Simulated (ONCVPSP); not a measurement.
Cutoff test, oxygen, ONCV

- Element: oxygen (O)
- Generator: ONCVPSP 4.0.1
- Type: optimised norm-conserving Vanderbilt (ONCV)
- Functional: PBE
- Relativity: scalar-relativistic
- Frozen core: [He]
- Valence charge: 6
- Reference configuration: 2s2 2p2 (charge +2)
- Partial waves: 2s: rc 0.60 bohr, ncon 3, nbas 7, qcut 14.1 1/bohr, 2 projectors, debl 2.8 Ha; 2p: rc 1.20 bohr, ncon 3, nbas 6, qcut 9.4 1/bohr, 3 projectors, debl 1.8 Ha; d scattering state at 0.28 Ha: rc 1.30 bohr, ncon 5, nbas 9, qcut 11 1/bohr, 1 projector
- Local potential: polynomial inside 0.50 bohr (lpopt 4, dvloc0 0 Ha)
- Core correction: Teter function fitted to the true core (icmod 2), fcfact 0.2

Q: For each optimised wave give the share of its norm inside rc, the residual kinetic energy above qcut (Ha) and the cutoffs (Ha) for errors of 10, 1, 0.1 and 0.01 mHa per electron.

A:

```json
{"wave": "2s", "norm inside rc": "0.139", "residual KE": "2.0e-04", "10 mHa": "29.0", "1 mHa": "71.4", "0.1 mHa": "233.2", "0.01 mHa": "572.7"}
{"wave": "s projector 2", "norm inside rc": "0.017", "residual KE": "1.2e-04", "10 mHa": "26.2", "1 mHa": "52.0", "0.1 mHa": "105.8", "0.01 mHa": "541.9"}
{"wave": "2p", "norm inside rc": "0.714", "residual KE": "3.8e-05", "10 mHa": "28.4", "1 mHa": "35.6", "0.1 mHa": "41.8", "0.01 mHa": "82.8"}
{"wave": "p projector 2", "norm inside rc": "0.043", "residual KE": "2.2e-05", "10 mHa": "22.8", "1 mHa": "32.4", "0.1 mHa": "40.0", "0.01 mHa": "49.3"}
{"wave": "p projector 3", "norm inside rc": "0.056", "residual KE": "1.3e-04", "10 mHa": "28.4", "1 mHa": "37.5", "0.1 mHa": "45.0", "0.01 mHa": "69.7"}
{"wave": "d projector 1", "norm inside rc": "0.050", "residual KE": "3.7e-08", "10 mHa": "8.7", "1 mHa": "18.7", "0.1 mHa": "30.9", "0.01 mHa": "41.8"}
```

The occupied waves need 71 Ha and 233 Ha for 1 and 0.1 mHa. Note: ghosts flagged at negative energy: s at -414.8 eV; no localised positive-energy state flagged. A true bound ghost makes a file unfit for plane-wave use. Its largest configuration-test error is +792 meV.

The ONCVPSP run behind this took 3 s of wall time on one thread (processor not recorded).
